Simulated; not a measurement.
Geometry optimisation of mer-V(acnac)3 (C₁₅H₂₄N₃O₃V).

```yaml
crystal:
  periodic: [false, false, false]
  atoms:
    - {symbol: C, position_ang: [1.002970, 0.141830, 2.703360]}
    - {symbol: C, position_ang: [0.500580, 0.354660, 4.117900]}
    - {symbol: C, position_ang: [2.342620, 0.356920, 2.416240]}
    - {symbol: C, position_ang: [2.884990, 0.149870, 1.131290]}
    - {symbol: C, position_ang: [4.381430, 0.245240, 0.946440]}
    - {symbol: C, position_ang: [-2.550830, 0.766940, -0.101360]}
    - {symbol: C, position_ang: [-4.024410, 0.396300, -0.154860]}
    - {symbol: C, position_ang: [-2.216390, 2.118130, -0.049930]}
    - {symbol: C, position_ang: [-0.897970, 2.584800, 0.031980]}
    - {symbol: C, position_ang: [-0.659820, 4.077960, 0.056640]}
    - {symbol: C, position_ang: [-0.226230, -0.965220, -2.651680]}
    - {symbol: C, position_ang: [-0.541250, -0.442170, -4.041020]}
    - {symbol: C, position_ang: [-0.516540, -2.280830, -2.349310]}
    - {symbol: C, position_ang: [-0.261730, -2.866270, -1.085660]}
    - {symbol: C, position_ang: [-0.515880, -4.349850, -0.956840]}
    - {symbol: N, position_ang: [2.127070, -0.140910, 0.112800]}
    - {symbol: N, position_ang: [0.131240, 1.780260, 0.072560]}
    - {symbol: N, position_ang: [0.192520, -2.172960, -0.093840]}
    - {symbol: O, position_ang: [0.158140, -0.265940, 1.850720]}
    - {symbol: O, position_ang: [-1.721120, -0.181570, -0.094520]}
    - {symbol: O, position_ang: [0.320690, -0.143170, -1.852490]}
    - {symbol: V, position_ang: [0.188410, -0.168040, 0.010810]}
    - {symbol: H, position_ang: [1.269560, 0.776540, 4.757120]}
    - {symbol: H, position_ang: [-0.360490, 1.020720, 4.092760]}
    - {symbol: H, position_ang: [0.169870, -0.596670, 4.532700]}
    - {symbol: H, position_ang: [3.010700, 0.635200, 3.217020]}
    - {symbol: H, position_ang: [4.876780, 0.558040, 1.860760]}
    - {symbol: H, position_ang: [4.617170, 0.958630, 0.156780]}
    - {symbol: H, position_ang: [4.779820, -0.725440, 0.650470]}
    - {symbol: H, position_ang: [2.651590, -0.320630, -0.743460]}
    - {symbol: H, position_ang: [-4.589920, 1.113120, -0.743490]}
    - {symbol: H, position_ang: [-4.131190, -0.598000, -0.582320]}
    - {symbol: H, position_ang: [-4.430820, 0.381310, 0.855600]}
    - {symbol: H, position_ang: [-3.015780, 2.844400, -0.071880]}
    - {symbol: H, position_ang: [-1.583270, 4.625900, 0.220410]}
    - {symbol: H, position_ang: [-0.234330, 4.395510, -0.896090]}
    - {symbol: H, position_ang: [0.047420, 4.335080, 0.845160]}
    - {symbol: H, position_ang: [1.019280, 2.282330, 0.113570]}
    - {symbol: H, position_ang: [-0.774820, -1.246500, -4.731520]}
    - {symbol: H, position_ang: [-1.395640, 0.230750, -3.974930]}
    - {symbol: H, position_ang: [0.304830, 0.131190, -4.415640]}
    - {symbol: H, position_ang: [-0.930670, -2.914060, -3.119940]}
    - {symbol: H, position_ang: [0.101920, -4.900760, -1.664990]}
    - {symbol: H, position_ang: [-1.558090, -4.567580, -1.183320]}
    - {symbol: H, position_ang: [-0.295620, -4.700670, 0.050440]}
    - {symbol: H, position_ang: [0.353240, -2.714410, 0.755590]}
basis:
  gaussian: {orbitals: def2-SVP, fitting: {mean_field: def2-universal-jkfit}}
magnetization: {spin_polarized: true, initial_magnetization: 2}
hamiltonian: {xc: pbe, dispersion: d4}
scf: {lower_state_search: "off"}
output: {orbitals: {seedname: orbitals}}
relax: {f_tol: 0.03, max_steps: 70}
```

```sh
$ dft run in.yaml --threads 2 --pin off --events-out ev --progress --plain --max-ram 20480MiB --backend cuda --devices 0, --max-vram 18GiB
```

Output, abridged:

```
Functional definition: PBE
  name "PBE"
  cite "Perdew, Burke & Ernzerhof, Phys. Rev. Lett. 77, 3865 (1996) doi:10.1103/PhysRevLett.77.3865"
  parent pbe
  parameter kappa = 0.804
  parameter beta = 0.06672455060314922
  exchange = pbe_x(kappa = kappa, mu = beta*pi^2/3)
  correlation = pbe_c(beta = beta)
these checks for a lower state are left out or cut short: stability, starts, cluster_reference, orbital_swaps, neighbouring_geometries, increment
mean field -52189.30675281 eV, -1917.9216479829 hartree, gradient 3.5e-6 eV, S^2 2.018089; 0 other end points of the search recorded, 0 dependent functions left out
the calculation of the forces begins
relax step   1: F+E_penalty+E_count = -52190.97463861 eV  Δ(F+E_penalty+E_count) = +0.000e0 eV  max|allowed force component| = 1.750e0 eV/Å  Δτ_max = 0.0000 Å  (44 SCF iters, accepted)
these checks for a lower state are left out or cut short: stability, starts, cluster_reference, orbital_swaps, neighbouring_geometries, increment
mean field -52189.99846985 eV, -1917.9470681153 hartree, gradient 6.7e-6 eV, S^2 2.020357; 0 other end points of the search recorded, 0 dependent functions left out
the calculation of the forces begins
relax step   2: F+E_penalty+E_count = -52191.61279851 eV  Δ(F+E_penalty+E_count) = -6.382e-1 eV  max|allowed force component| = 5.751e-1 eV/Å  Δτ_max = 0.0992 Å  (29 SCF iters, accepted)
these checks for a lower state are left out or cut short: stability, starts, cluster_reference, orbital_swaps, neighbouring_geometries, increment
mean field -52190.12423083 eV, -1917.9516897461 hartree, gradient 8.3e-6 eV, S^2 2.021961; 0 other end points of the search recorded, 0 dependent functions left out
the calculation of the forces begins
relax step   3: F+E_penalty+E_count = -52191.70958078 eV  Δ(F+E_penalty+E_count) = -9.678e-2 eV  max|allowed force component| = 2.581e-1 eV/Å  Δτ_max = 0.1321 Å  (28 SCF iters, accepted)
these checks for a lower state are left out or cut short: stability, starts, cluster_reference, orbital_swaps, neighbouring_geometries, increment
mean field -52190.14186796 eV, -1917.9523378987 hartree, gradient 2.7e-6 eV, S^2 2.022178; 0 other end points of the search recorded, 0 dependent functions left out
the calculation of the forces begins
relax step   4: F+E_penalty+E_count = -52191.72153800 eV  Δ(F+E_penalty+E_count) = -1.196e-2 eV  max|allowed force component| = 1.901e-1 eV/Å  Δτ_max = 0.0606 Å  (28 SCF iters, accepted)
these checks for a lower state are left out or cut short: stability, starts, cluster_reference, orbital_swaps, neighbouring_geometries, increment
mean field -52190.13809052 eV, -1917.9521990805 hartree, gradient 2.3e-6 eV, S^2 2.021437; 0 other end points of the search recorded, 0 dependent functions left out
the calculation of the forces begins
relax step   5: F+E_penalty+E_count = -52191.72307328 eV  Δ(F+E_penalty+E_count) = -1.535e-3 eV  max|allowed force component| = 3.448e-1 eV/Å  Δτ_max = 0.2000 Å  (32 SCF iters, accepted)
these checks for a lower state are left out or cut short: stability, starts, cluster_reference, orbital_swaps, neighbouring_geometries, increment
mean field -52190.16027056 eV, -1917.9530141818 hartree, gradient 3.2e-6 eV, S^2 2.021723; 0 other end points of the search recorded, 0 dependent functions left out
the calculation of the forces begins
relax step   6: F+E_penalty+E_count = -52191.74124598 eV  Δ(F+E_penalty+E_count) = -1.817e-2 eV  max|allowed force component| = 1.073e-1 eV/Å  Δτ_max = 0.0963 Å  (28 SCF iters, accepted)
these checks for a lower state are left out or cut short: stability, starts, cluster_reference, orbital_swaps, neighbouring_geometries, increment
mean field -52190.15769347 eV, -1917.9529194756 hartree, gradient 2.2e-6 eV, S^2 2.021789; 0 other end points of the search recorded, 0 dependent functions left out
the calculation of the forces begins
relax step   7: F+E_penalty+E_count = -52191.73979711 eV  Δ(F+E_penalty+E_count) = +1.449e-3 eV  max|allowed force component| = 9.216e-2 eV/Å  Δτ_max = 0.0494 Å  (29 SCF iters, rejected (line search))
these checks for a lower state are left out or cut short: stability, starts, cluster_reference, orbital_swaps, neighbouring_geometries, increment
mean field -52190.16370281 eV, -1917.9531403148 hartree, gradient 2.9e-6 eV, S^2 2.021670; 0 other end points of the search recorded, 0 dependent functions left out
the calculation of the forces begins
relax step   8: F+E_penalty+E_count = -52191.74490490 eV  Δ(F+E_penalty+E_count) = -3.659e-3 eV  max|allowed force component| = 2.954e-2 eV/Å  Δτ_max = 0.0240 Å  (28 SCF iters, accepted)
[...]
the calculation of the forces begins
relax step  13: F+E_penalty+E_count = -52191.76478035 eV  Δ(F+E_penalty+E_count) = -2.463e-3 eV  max|allowed force component| = 9.844e-2 eV/Å  Δτ_max = 0.0667 Å  (27 SCF iters, accepted)
these checks for a lower state are left out or cut short: stability, starts, cluster_reference, orbital_swaps, neighbouring_geometries, increment
mean field -52190.18913164 eV, -1917.9540748069 hartree, gradient 3.0e-6 eV, S^2 2.021209; 0 other end points of the search recorded, 0 dependent functions left out
the calculation of the forces begins
relax step  14: F+E_penalty+E_count = -52191.76573294 eV  Δ(F+E_penalty+E_count) = -9.526e-4 eV  max|allowed force component| = 1.747e-1 eV/Å  Δτ_max = 0.0693 Å  (26 SCF iters, accepted)
these checks for a lower state are left out or cut short: stability, starts, cluster_reference, orbital_swaps, neighbouring_geometries, increment
mean field -52190.19124105 eV, -1917.9541523264 hartree, gradient 2.0e-6 eV, S^2 2.021224; 0 other end points of the search recorded, 0 dependent functions left out
the calculation of the forces begins
relax step  15: F+E_penalty+E_count = -52191.76773998 eV  Δ(F+E_penalty+E_count) = -2.007e-3 eV  max|allowed force component| = 1.039e-1 eV/Å  Δτ_max = 0.0129 Å  (29 SCF iters, accepted)
these checks for a lower state are left out or cut short: stability, starts, cluster_reference, orbital_swaps, neighbouring_geometries, increment
mean field -52190.19280603 eV, -1917.9542098384 hartree, gradient 5.0e-6 eV, S^2 2.021224; 0 other end points of the search recorded, 0 dependent functions left out
the calculation of the forces begins
relax step  16: F+E_penalty+E_count = -52191.76900483 eV  Δ(F+E_penalty+E_count) = -1.265e-3 eV  max|allowed force component| = 1.909e-2 eV/Å  Δτ_max = 0.0230 Å  (22 SCF iters, accepted)
these checks for a lower state are left out or cut short: stability, starts, cluster_reference, orbital_swaps, neighbouring_geometries, increment
mean field -52190.19457494 eV, -1917.9542748448 hartree, gradient 1.5e-6 eV, S^2 2.021192; 0 other end points of the search recorded, 0 dependent functions left out
the calculation of the forces begins
relax step  17: F+E_penalty+E_count = -52191.77030624 eV  Δ(F+E_penalty+E_count) = -1.301e-3 eV  max|allowed force component| = 2.156e-2 eV/Å  Δτ_max = 0.0571 Å  (28 SCF iters, accepted)
these checks for a lower state are left out or cut short: stability, starts, cluster_reference, orbital_swaps, neighbouring_geometries, increment
mean field -52190.18651291 eV, -1917.9539785703 hartree, gradient 2.0e-6 eV, S^2 2.021091; 0 other end points of the search recorded, 0 dependent functions left out
the calculation of the forces begins
relax step  18: F+E_penalty+E_count = -52191.76103449 eV  Δ(F+E_penalty+E_count) = +9.272e-3 eV  max|allowed force component| = 4.427e-1 eV/Å  Δτ_max = 0.1767 Å  (28 SCF iters, rejected (line search))
these checks for a lower state are left out or cut short: stability, starts, cluster_reference, orbital_swaps, neighbouring_geometries, increment
mean field -52190.19568255 eV, -1917.9543155484 hartree, gradient 1.3e-6 eV, S^2 2.021144; 0 other end points of the search recorded, 0 dependent functions left out
the calculation of the forces begins
relax step  19: F+E_penalty+E_count = -52191.77119265 eV  Δ(F+E_penalty+E_count) = -8.864e-4 eV  max|allowed force component| = 1.793e-2 eV/Å  Δτ_max = 0.0426 Å  (28 SCF iters, accepted)
Total energy: -52191.77127971 eV, -1918.0122176761 hartree
Atom 0 at     1.101507     0.056301     2.769588 Å, force     0.007832     0.004820     0.012637 eV/Å
Atom 1 at     0.668778     0.128555     4.214890 Å, force     0.001251    -0.005334    -0.001407 eV/Å
Atom 2 at     2.409981     0.375970     2.397632 Å, force    -0.008086    -0.006949     0.000476 eV/Å
Atom 3 at     2.909681     0.237680     1.062405 Å, force    -0.002665     0.002228    -0.004247 eV/Å
Atom 4 at     4.402840     0.344430     0.844511 Å, force     0.001275    -0.006126     0.002515 eV/Å
Atom 5 at    -2.728369     0.947853    -0.068341 Å, force     0.012643     0.004990     0.005663 eV/Å
Atom 6 at    -4.187329     0.562903    -0.155285 Å, force    -0.006653     0.002448    -0.000502 eV/Å
Atom 7 at    -2.349926     2.299540     0.012059 Å, force    -0.003672    -0.000832     0.000569 eV/Å
Atom 8 at    -1.004810     2.744638     0.095255 Å, force     0.005706     0.001021    -0.003477 eV/Å
Atom 9 at    -0.730511     4.232224     0.158639 Å, force     0.000350    -0.004021     0.000456 eV/Å
Atom 10 at    -0.152731    -1.130799    -2.770512 Å, force     0.003867     0.009492    -0.000797 eV/Å
Atom 11 at    -0.249151    -0.674391    -4.207356 Å, force    -0.000593     0.001283     0.004550 eV/Å
Atom 12 at    -0.467993    -2.439312    -2.413057 Å, force     0.000142    -0.002431     0.000481 eV/Å
Atom 13 at    -0.337224    -2.954465    -1.079871 Å, force    -0.001616     0.000403     0.005303 eV/Å
Atom 14 at    -0.548200    -4.438723    -0.880481 Å, force     0.002627     0.000873    -0.001562 eV/Å
Atom 15 at     2.105424    -0.031362     0.049713 Å, force     0.017926    -0.002346     0.009521 eV/Å
Atom 16 at     0.026031     1.901891     0.097821 Å, force    -0.008459     0.002013     0.005524 eV/Å
Atom 17 at    -0.029539    -2.175278    -0.066742 Å, force     0.004140     0.004611    -0.007425 eV/Å
Atom 18 at     0.178696    -0.338613     1.945564 Å, force    -0.001635     0.003554    -0.014331 eV/Å
Atom 19 at    -1.897923    -0.039485    -0.072906 Å, force    -0.005612    -0.002843    -0.004235 eV/Å
Atom 20 at     0.259098    -0.214740    -1.941255 Å, force    -0.005826    -0.007059     0.000541 eV/Å
Atom 21 at     0.063597    -0.108795     0.001619 Å, force    -0.005934     0.001342     0.001575 eV/Å
Atom 22 at     1.485359     0.443318     4.890942 Å, force    -0.000905     0.000340    -0.000823 eV/Å
Atom 23 at    -0.179304     0.838464     4.310904 Å, force     0.000759     0.000482    -0.001786 eV/Å
Atom 24 at     0.286582    -0.861544     4.539447 Å, force    -0.001063     0.001096     0.000565 eV/Å
Atom 25 at     3.121517     0.652827     3.187631 Å, force    -0.000747     0.003958    -0.000061 eV/Å
Atom 26 at     4.852164     1.115319     1.501710 Å, force    -0.002962     0.001460    -0.006847 eV/Å
Atom 27 at     4.643858     0.592847    -0.208223 Å, force     0.001443    -0.004127     0.001160 eV/Å
Atom 28 at     4.899541    -0.619008     1.090753 Å, force    -0.001129     0.007368     0.003095 eV/Å
Atom 29 at     2.592203    -0.173533    -0.844745 Å, force    -0.005716     0.002033    -0.008692 eV/Å
Atom 30 at    -4.862912     1.438576    -0.159584 Å, force    -0.000200     0.000136     0.000262 eV/Å
Atom 31 at    -4.358268    -0.033834    -1.075253 Å, force     0.000603    -0.002208    -0.001618 eV/Å
Atom 32 at    -4.450305    -0.094413     0.699432 Å, force    -0.000289    -0.001741     0.002082 eV/Å
Atom 33 at    -3.142535     3.060065     0.011902 Å, force    -0.000357    -0.001229    -0.000935 eV/Å
Atom 34 at    -1.650138     4.819180     0.340084 Å, force     0.000314     0.000147     0.000418 eV/Å
Atom 35 at    -0.284564     4.583530    -0.796641 Å, force     0.000141    -0.000536     0.002018 eV/Å
Atom 36 at    -0.002681     4.463152     0.964085 Å, force     0.000478    -0.000174     0.000502 eV/Å
Atom 37 at     0.933879     2.380346     0.166524 Å, force     0.004490    -0.001716    -0.002953 eV/Å
Atom 38 at    -0.564873    -1.482951    -4.892523 Å, force     0.000276    -0.000048    -0.000299 eV/Å
Atom 39 at    -0.972260     0.165172    -4.278086 Å, force     0.001935    -0.001557    -0.001300 eV/Å
Atom 40 at     0.730897    -0.273849    -4.540359 Å, force    -0.000675    -0.001034    -0.000116 eV/Å
Atom 41 at    -0.767682    -3.137338    -3.206943 Å, force     0.000422     0.000280     0.000887 eV/Å
Atom 42 at     0.174019    -5.026803    -1.484205 Å, force    -0.000343    -0.000775     0.000079 eV/Å
Atom 43 at    -1.563117    -4.733188    -1.219648 Å, force     0.000269     0.000543    -0.000165 eV/Å
Atom 44 at    -0.439035    -4.728966     0.182697 Å, force    -0.000140    -0.000195    -0.000272 eV/Å
Atom 45 at     0.075758    -2.673407     0.826234 Å, force    -0.003616    -0.003638     0.002972 eV/Å
Dipole moment:     0.372913     0.042986     0.019434 e Å
Checks for a lower state left out: stability, starts, cluster_reference, orbital_swaps, neighbouring_geometries, increment
```

It took 1.8 min on 2 threads of AMD EPYC 7R13 on a shared host and a share (18 GiB) of an NVIDIA H100 80GB HBM3, peak host memory 0.95 GiB.

Single mean-field runs in def2-SVP are fitted with def2-universal-jkfit.
